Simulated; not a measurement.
Computed with an electronic-structure code on PBE0-D4/def2-TZVP structures; ΔE is electronic, products minus reactants. CCSD(T)/CBS is the MP2 limit (def2-TZVPP, def2-QZVPP) plus CCSD(T) − MP2 in def2-TZVPP, frozen cores. Functionals use def2-TZVPP. For Br, Ga outer-core shells are correlated without core-valence functions, which leaves a few kJ/mol of doubt a bond. Scalar relativity is left out up to krypton. Each species was taken in one conformer, which may not be the lowest.

Consider the redistribution: `CC(C)[O][Zn][F]` + `[F][GaH][Br]` → `[F][Zn][Br]` + `CC(C)[O][GaH][F]`.

```
         level  ΔE (kcal/mol)
        B2PLYP          -10.7
CCSD/CBS(def2)          -13.0
```

Q: What does CCSD(T)/CBS give? (Best estimate.)

A: the program gave: -12.5 kcal/mol. The listed levels differ from it by 1.8, -0.5 kcal/mol.

Largest T1 diagnostic among the species: 0.016.

In def2-TZVPP, CCSD(T) changes the Hartree–Fock value by +3.2 kcal/mol (the triples alone add +0.5 kcal/mol) and MP2 by +3.5 kcal/mol. From PBE to PBE0 (25 % exact exchange), in def2-TZVPP and without D4, ΔE moves by −1.7 kcal/mol. The D4 term adds −0.8 kcal/mol with B3LYP and −0.5 kcal/mol with PBE0; it sums over pairs of atoms, weighted by their polarisabilities, and B3LYP, whose exchange is more repulsive, gets the larger term.

B3LYP here is the variant with VWN-RPA as its local correlation; programs differ in this.

Wall-clock times of runs on species here (3 to 14 atoms): PBE0-D4/def2-TZVPP single point (4 runs), 1.3 to 11 s each on 2 to 4 threads, plus one NVIDIA H100 GPU for 2 of the runs; PBE0-D4/def2-TZVP vibrational analysis (2 runs), 23 to 91 s each on 2 to 4 threads. They ran on AMD EPYC 7R13 or Arm Neoverse V1 (where recorded). Some hosts and some GPUs were shared, and the program was a development build.
